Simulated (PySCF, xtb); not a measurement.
Fe(Cp)(CO)2(Me) (C₈H₈FeO₂), SMILES [CH3][Fe+](<-[C-]#[O+])<-[C-]#[O+].c1cc[cH-]c1 (of its parts, which are bonded in the computed structure), neutral, multiplicity 1.

Harmonic wavenumbers (cm⁻¹) from GFN2-xTB run with xtb at its own minimum, in rising order: 26, 68, 70, 85, 106, 148, 177, 181, 219, 225, 372, 406, 461, 467, 493, 519, 527, 596, 611, 712, 747, 782, 786, 790, 800, 804, 835, 838, 1029, 1036, 1064, 1068, 1156, 1210, 1276, 1353, 1356, 1405, 1415, 1493, 1514, 2060, 2103, 2984, 2988, 3027, 3099, 3099, 3113, 3114, 3119.

Question: What does B3LYP-D3(BJ)/def2-SVP in PySCF give at its own minimum? (Estimate from the structure and the level; the computed values follow.)

Answer: 41, 99, 101, 116, 155, 216, 221, 332, 340, 373, 464, 498, 517, 523, 567, 597, 601, 608, 650, 767, 800, 835, 844, 851, 853, 859, 937, 948, 1014, 1029, 1067, 1071, 1146, 1219, 1281, 1409, 1414, 1447, 1454, 1464, 1480, 2090, 2129, 3018, 3117, 3118, 3238, 3242, 3253, 3254, 3264. Paired by order, the mean absolute difference is 63 cm⁻¹ and the zero-point energies are 82.8 and 87.1 kcal/mol.
